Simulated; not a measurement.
Reactions of `O[CH2][In]([OH])[Cl]`.

Isolated molecules relaxed with PBE0-D4/def2-TZVP; ΔE leaves out vibrations. CBS: MP2 limit from def2 TZ/QZ plus the TZ coupled-cluster correction, frozen cores. This one scheme is used for every species, atoms too. For atomizations the MP2-based limit and the directly extrapolated one differ by several kJ/mol either way, and by 10 to 25 for some Ge, Se and Sn compounds, so smaller differences from it don't rank the levels. Functionals use def2-TZVPP. No spin–orbit coupling; open shells (•) take unrestricted orbitals. Spin–orbit coupling would lower the free atoms: a little for C, Cl, O; strongly for In. Elements past krypton have def2 core potentials. For Br, Ga, I, In, Sn outer-core shells are correlated without core-valence functions, so the limit isn't a true one: a few kJ/mol of doubt a bond, and 10 to 20 or more in all where bonds break to atoms. Scalar relativity is left out up to krypton. Each species was taken in one conformer, which may not be the lowest. Close contacts that the SMILES don't draw, and that count in the energies: Ga···S 2.62 Å in `S[CH2][GaH2]`; Ga···O 2.21 Å in `OC[CH2][GaH2]`.

```
                                                                               reaction  HF/CBS(def2) (kcal/mol)  ωB97X-V (kcal/mol)  CCSD(T)/CBS(def2) (kcal/mol)
          `O[CH2][In]([OH])[Cl]` + `CC[SiH2]Br` → `C[CH2][In]([OH])[Cl]` + `OC[SiH2]Br`                      0.9                 1.6                           1.0
                       `O[CH2][In]([OH])[Cl]` + `CNC` → `C[N](C)[In]([OH])[Cl]` + CH₃OH                     -8.2                -5.9                          -7.3
                                  `O[CH2][In]([OH])[Cl]` + H₂ → `O[CH2][InH][OH]` + HCl                     25.0                24.2                          24.9
                            `O[CH2][In]([OH])[Cl]` + CH₄ → `C[CH2][In]([OH])[Cl]` + H₂O                    -11.4               -10.4                         -13.4
                `O[CH2][In]([OH])[Cl]` + `C=C(I)NC` → `C=[C](I)[In]([OH])[Cl]` + `CNCO`                     -7.8                -1.5                          -3.0
                           `O[CH2][In]([OH])[Cl]` + `CCO` → `CC(O)CO` + `[OH][InH][Cl]`                     -9.3                -6.8                          -5.0
`O[CH2][In]([OH])[Cl]` + `[NH2][SnH2][Cl]` → `[OH][In]([Cl])[Cl]` + `[NH2][SnH2][CH2]O`                      0.6                 3.4                           3.3
       `O[CH2][In]([OH])[Cl]` + `S[CH2][GaH2]` → `[OH][In]([SH])[Cl]` + `OC[CH2][GaH2]`                    -41.8               -35.5                         -34.4
                      `O[CH2][In]([OH])[Cl]` → `[CH2]` (triplet) + `[OH][In]([OH])[Cl]`                     43.3                84.0                          80.4
                                  `O[CH2][In]([OH])[Cl]` → C• + Cl• + 4 H• + In• + 2 O•                    483.5               719.4                         723.2
```

Largest T1 diagnostic: 0.016, for `[OH][In]([OH])[Cl]`.

Wall-clock times of runs on species here (2 to 13 atoms): PBE0-D4/def2-TZVPP single point (26 runs), 0.05 to 4.9 s each on 2 to 4 threads, plus one NVIDIA H100 GPU for 2 of the runs; wB97X-V/def2-TZVPP single point (26 runs), 0.15 to 9.5 s each on 2 to 4 threads, plus one NVIDIA H100 GPU for 2 of the runs; PBE0-D4/def2-TZVP relaxation (26 runs), 0.15 s to 2.6 min each on 2 to 4 threads, plus one NVIDIA H100 GPU for 2 of the runs; CCSD(T)/def2-TZVPP single point (26 runs), 0.1 s to 4.9 min each on 2 to 4 threads, plus one NVIDIA H100 GPU for 5 of the runs; PBE0-D4/def2-TZVP vibrational analysis (21 runs), 0.15 s to 3.3 min each on 2 to 4 threads, plus one NVIDIA H100 GPU for one of the runs. They ran on various AMD EPYC, Arm Neoverse and Intel Xeon processors (where recorded). Some hosts and some GPUs were shared, and the program was a development build.
